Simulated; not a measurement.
Cost and result for the atomization energy of C₂H₉ClSSi₂ (`C[SiH](C)S[SiH2]Cl`) (15 atoms, 14 bonds).

```xyz
15

C     1.3058   -0.1864    1.0789
Si   -0.4859    0.3167    0.9616
C    -0.6899    1.9838    0.1580
S    -1.6788   -1.1579   -0.0894
Si   -0.3389   -1.8391   -1.5648
Cl    0.3706   -0.3253   -2.7762
H     1.7969   -0.1684    0.1033
H     1.4145   -1.1850    1.5058
H     1.8297    0.5213    1.7283
H    -1.1040    0.3215    2.3145
H    -0.1634    2.7485    0.7364
H    -1.7445    2.2606    0.1029
H    -0.2849    1.9753   -0.8559
H     0.8623   -2.4795   -0.9859
H    -1.0895   -2.7860   -2.4173
```

The species carries charge 0 and has multiplicity 1. Geometry: relaxed with PBE0-D4/def2-TZVP. It is one conformer, not always the lowest. Program: an electronic-structure code. All runs use 2 threads of an AMD EPYC 7R13 on a shared host and a share of an NVIDIA H100 80 GB. Times are those of one run each, without the atoms' runs, and a repeat can differ threefold. Electronic energies, without spin–orbit coupling; frozen cores. CCSD(T)/CBS adds CCSD(T) − MP2 in def2-TZVPP to the MP2 limit, and its time is that of the two runs behind it. T1 = 0.010. B3LYP takes the VWN-RPA correlation (the form of Gaussian; ORCA's B3LYP/G).

CCSD(T)/CBS is a level of theory with its own doubt, some kJ/mol a heavy atom from the limit and from the frozen cores, so smaller differences don't rank the functionals.

```
                             level  functions  wall time  atomization (kJ/mol)  difference from CCSD(T)/CBS  per bond
                PBE0-D4/def2-TZVPP        356      8.5 s                5274.9                         -7.4      -0.5
   PBE-D4/def2-TZVPP (with forces)        356      9.5 s                5304.6                         22.3       1.6
                 B2PLYP/def2-TZVPP        356       10 s                5192.3                        -90.0      -6.4
r2SCAN-D4/def2-TZVPP (with forces)        356       11 s                5296.1                         13.8       1.0
                ωB97X-V/def2-TZVPP        356       12 s                5306.7                         24.4       1.7
 B3LYP-D4/def2-TZVPP (with forces)        356       13 s                5258.9                        -23.4      -1.7
  ωB97M-V/def2-TZVPP (with forces)        356       15 s                5300.9                         18.6       1.3
                    MP2/def2-QZVPP        664       15 s                5271.6                        -10.7      -0.8
                CCSD(T)/def2-TZVPP        356       23 s                5142.7                       -139.6     -10.0
                 CCSD(T)/CBS(def2)          –       38 s                5282.3                          0.0       0.0
```

In def2-TZVPP, CCSD(T) changes the Hartree–Fock value by +1139.4 kJ/mol (the triples alone add +65.8 kJ/mol) and MP2 changes it by +1186.1 kJ/mol; breaking electron pairs costs correlation energy, which Hartree–Fock lacks. The D4 term adds +76.2 kJ/mol with B3LYP and +41.0 kJ/mol with PBE0; it sums over pairs of atoms, weighted by their polarisabilities, and B3LYP, whose exchange is more repulsive, gets the larger term. From PBE to PBE0 (25 % exact exchange), in def2-TZVPP and without D4, the atomization energy moves by −23.5 kJ/mol: exact exchange takes away binding that semilocal exchange gives to molecules.
